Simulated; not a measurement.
A set of 12 reactions (group exchange), with CCSD(T)/CBS values in kJ/mol:

```json
{"reaction": "`C=[CH][AlH][NH2]` + `ClCC=[Se]` → `[NH2][AlH][CH2]C=[Se]` + `C=CCl`", "ΔE": "-30.3"}
{"reaction": "`CCB(C)F` + BH₃ → `BB(C)CC` + H–F", "ΔE": "159.4"}
{"reaction": "`C[O][In]([Cl])[Br]` + CH₄ → `C[O][In]([CH3])[Cl]` + HBr", "ΔE": "132.4"}
{"reaction": "`BC(C)C=N` + SiH₄ → `CC([SiH3])C=N` + BH₃", "ΔE": "13.8"}
{"reaction": "`FC[SiH2][AlH][Cl]` + `C#C` → `C#C[SiH2][AlH][Cl]` + `CF`", "ΔE": "-33.3"}
{"reaction": "`C=NC(N)(O)F` + CH₄ → `C=NC(C)(O)F` + NH₃", "ΔE": "1.5"}
{"reaction": "`[SiH3]CSCS` + `OBOCF` → `OB([SiH3])OCF` + `CSCS`", "ΔE": "18.6"}
{"reaction": "`[NH2][Mo](=[O])([F])=[S]` + CH₄ → `[CH3][Mo]([NH2])(=[O])=[S]` + H–F", "ΔE": "115.5"}
{"reaction": "`CC[Se][Hf]([Cl])([Cl])[Cl]` + CH₄ → `CC[SeH]` + `[CH3][Hf]([Cl])([Cl])[Cl]`", "ΔE": "146.7"}
{"reaction": "`N#CCBr` + `CB(N)[SiH3]` → `CB(N)[SiH2]C#N` + `CBr`", "ΔE": "-80.5"}
{"reaction": "`F[SiH2]Cl` + `O[SiH2]F` → `O[SiH](F)[SiH2]F` + HCl", "ΔE": "128.4"}
{"reaction": "`C[CH2][Cd][NH2]` + `CC` → `C[CH2][Cd][CH2]C` + NH₃", "ΔE": "30.8"}
```

Gas-phase electronic energies from the program, PBE0-D4/def2-TZVP geometries. CBS: MP2 limit from def2 TZ/QZ plus the TZ coupled-cluster correction, frozen cores. This one scheme is used for every species. DFT in def2-TZVPP. B3LYP here is the variant with VWN-RPA as its local correlation; programs differ in this. Elements past krypton have def2 core potentials. For Br, Cd, Hf, In, Mo, Se outer-core shells are correlated without core-valence functions, which leaves a few kJ/mol of doubt a bond. Scalar relativity is left out up to krypton. Each species was taken in one conformer, which may not be the lowest. Close contacts that the SMILES don't draw, and that count in the energies: Al···F 2.02 Å in `FC[SiH2][AlH][Cl]`; H···Hf 2.67 Å in `CC[Se][Hf]([Cl])([Cl])[Cl]`.

**Question.** Give the mean, mean absolute and largest difference (level minus CCSD(T)/CBS, kJ/mol) for: PBE-D4, B3LYP-D4, PBE, B3LYP, HF/def2-TZVPP, MP2/def2-TZVPP, SCS-MP2/def2-TZVPP, CCSD(T)/def2-TZVPP, HF/def2-QZVPP, MP2/def2-QZVPP, SCS-MP2/def2-QZVPP, HF/CBS(def2), MP2/CBS(def2), CCSD/CBS(def2). (Best estimate.)

**Answer.** The program gave:
| level | mean | mean absolute | largest |
| --- | --- | --- | --- |
| PBE-D4 | -2.1 | 9.9 | 21.6 |
| B3LYP-D4 | 1.3 | 6.1 | 21.7 |
| PBE | -1.3 | 10.9 | 26.7 |
| B3LYP | 2.5 | 9.2 | 29.7 |
| HF/def2-TZVPP | 6.8 | 15.0 | 33.9 |
| MP2/def2-TZVPP | 2.2 | 5.3 | 15.0 |
| SCS-MP2/def2-TZVPP | 3.0 | 5.1 | 12.5 |
| CCSD(T)/def2-TZVPP | 0.5 | 2.4 | 5.9 |
| HF/def2-QZVPP | 7.0 | 15.3 | 33.5 |
| MP2/def2-QZVPP | 1.9 | 4.4 | 14.1 |
| SCS-MP2/def2-QZVPP | 2.8 | 4.4 | 10.0 |
| HF/CBS(def2) | 7.0 | 15.3 | 33.4 |
| MP2/CBS(def2) | 1.7 | 4.3 | 14.2 |
| CCSD/CBS(def2) | -0.1 | 2.1 | -7.9 |

The largest T1 diagnostic in the set is 0.025, for `[CH3][Mo]([NH2])(=[O])=[S]` (customary mark 0.02).

CCSD(T)/CBS is a level of theory with its own doubt, and the functionals carry their triple-zeta basis error, so these figures describe this set and don't rank the functionals.

Wall times of runs on species here (2 to 15 atoms): PBE-D4/def2-TZVPP single point (42 runs), 0.2 to 6 s each on 2 to 4 threads, plus one NVIDIA H100 GPU for 2 of the runs; PBE0-D4/def2-TZVPP single point (42 runs), 0.15 to 8 s each on 2 to 4 threads, plus one NVIDIA H100 GPU for 2 of the runs; CCSD(T)/def2-QZVPP single point (12 runs), 0.75 s to 4.8 min each on 2 to 4 threads, plus one NVIDIA H100 GPU for one of the runs; MP2/def2-QZVPP single point (30 runs), 7 to 76 s each on 2 to 4 threads, plus one NVIDIA H100 GPU for 4 of the runs; CCSD(T)/def2-TZVPP single point (42 runs), 0.25 s to 18 min each on 2 to 4 threads, plus one NVIDIA H100 GPU for 4 of the runs; PBE0-D4/def2-TZVP vibrational analysis (35 runs), 1.2 s to 6.6 min each on 2 to 4 threads, plus one NVIDIA H100 GPU for 4 of the runs. They ran on various AMD EPYC, Arm Neoverse and Intel Xeon processors (where recorded). Some hosts and some GPUs were shared, so the times are rough. The program was a development build.
